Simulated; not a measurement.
`[SiH3][O][Sn][Br]` + `[F][Zn][Cl]` → `[F][Sn][O][SiH3]` + `[Cl][Zn][Br]`  (redistribution)

Calculated with an electronic-structure code (gas phase, PBE0-D4/def2-TZVP geometries, no zero-point term in ΔE). CCSD(T)/CBS is the MP2 limit (def2-TZVPP, def2-QZVPP) plus CCSD(T) − MP2 in def2-TZVPP, frozen cores. DFT in def2-TZVPP. B3LYP here is the variant with VWN-RPA as its local correlation; programs differ in this. HSE06 is defined as in plane-wave codes. Elements past krypton have def2 core potentials. For Br, Sn outer-core shells are correlated without core-valence functions, which leaves a few kJ/mol of doubt a bond. Scalar relativity is left out up to krypton. One conformer a species, not always the lowest.

`[SiH3][O][Sn][Br]`:

Cartesian coordinates in Å:
```
Si 0.671 0.713 0.020
O -0.631 0.292 -0.889
Sn -2.014 -1.098 -1.000
Br -1.259 -2.476 0.990
H 1.709 -0.352 -0.011
H 1.247 1.963 -0.542
H 0.278 0.958 1.433
```

`[F][Zn][Cl]`:

```xyz
3

F     0.372   -1.812    0.043
Zn    0.022   -0.109    0.003
Cl   -0.394    1.921   -0.045
```

`[F][Sn][O][SiH3]`:

Cartesian coordinates in Å:
```
F -1.354 -1.121 -1.943
Sn 0.458 -0.565 -2.376
O 0.863 0.145 -0.594
Si 0.163 0.335 0.878
H -1.045 1.199 0.789
H -0.230 -0.977 1.459
H 1.144 0.983 1.788
```

`[Cl][Zn][Br]`:

```xyz
3

Cl    1.764   -1.085   -0.505
Zn    0.037   -0.023   -0.010
Br   -1.801    1.108    0.516
```

```tsv
level	ΔE (kcal/mol)	difference from CCSD(T)/CBS
LDA (SPW92)	-9.2	0.5
PBE-D4	-8.8	0.9
revPBE-D4	-8.6	1.1
BLYP-D4	-8.4	1.3
r2SCAN-D4	-9.9	-0.2
B97M-V	-10.2	-0.5
PBE0-D4	-9.7	0.0
B3LYP-D4	-9.3	0.4
r2SCANh-D4	-10.1	-0.4
r2SCAN0-D4	-10.4	-0.7
HSE06-D4	-9.5	0.2
BHLYP-D4	-10.0	-0.3
CAM-B3LYP-D4	-10.7	-1.0
ωB97X-V	-11.0	-1.3
ωB97M-V	-11.0	-1.3
B2PLYP	-10.1	-0.4
PBE-QIDH	-10.1	-0.4
PBE	-9.4	0.3
revPBE	-9.6	0.1
BLYP	-9.7	0.0
r2SCAN	-10.0	-0.3
PBE0	-10.2	-0.5
B3LYP	-10.4	-0.7
r2SCANh	-10.2	-0.5
r2SCAN0	-10.6	-0.9
CAM-B3LYP	-11.3	-1.6
RPA@PBE/def2-TZVPP	-8.8	0.9
HF/def2-SVP	-12.0	-2.3
MP2/def2-SVP	-10.3	-0.6
CCSD(T)/def2-SVP	-10.0	-0.3
HF/def2-TZVPP	-12.4	-2.7
MP2/def2-TZVPP	-9.0	0.7
SCS-MP2/def2-TZVPP	-9.4	0.3
CCSD/def2-TZVPP	-9.9	-0.2
CCSD(T)/def2-TZVPP	-9.6	0.1
HF/def2-QZVPP	-11.9	-2.2
SCS-MP2/def2-QZVPP	-9.3	0.4
HF/CBS(def2)	-11.9	-2.2
MP2/CBS(def2)	-9.1	0.6
CCSD/CBS(def2)	-10.0	-0.3
CCSD(T)/CBS	-9.7	0
```

Largest T1 diagnostic among the species: 0.016.

From PBE to PBE0 (25 % exact exchange), in def2-TZVPP and without D4, ΔE moves by −0.8 kcal/mol. The D4 term adds +1.1 kcal/mol with B3LYP and +0.6 kcal/mol with PBE0; it sums over pairs of atoms, weighted by their polarisabilities, and B3LYP, whose exchange is more repulsive, gets the larger term.

CCSD(T)/CBS has its own doubt, a few kJ/mol and more with outer-core shells, so smaller differences from it don't rank the levels.

Wall-clock times of runs on species here (3 to 7 atoms): revPBE-D4/def2-TZVPP single point (4 runs), 0.75 to 4.2 s each on 2 to 4 threads; BHLYP-D4/def2-TZVPP single point (4 runs), 1.1 to 7.5 s each on 2 to 4 threads; r2SCAN-D4/def2-TZVPP single point (4 runs), 1.9 to 6.5 s each on 2 to 4 threads; B97M-V/def2-TZVPP single point (4 runs), 2.5 to 15 s each on 2 to 4 threads; MP2/def2-QZVPP single point, 17 s on 4 threads; CCSD(T)/def2-TZVPP single point (2 runs), 12 s to 2.6 min each on 2 to 4 threads, plus one NVIDIA H100 GPU for one of the runs. They ran on Arm Neoverse V1 or Arm Neoverse V2 (where recorded). Some hosts and some GPUs were shared with other jobs. The program was a development build.
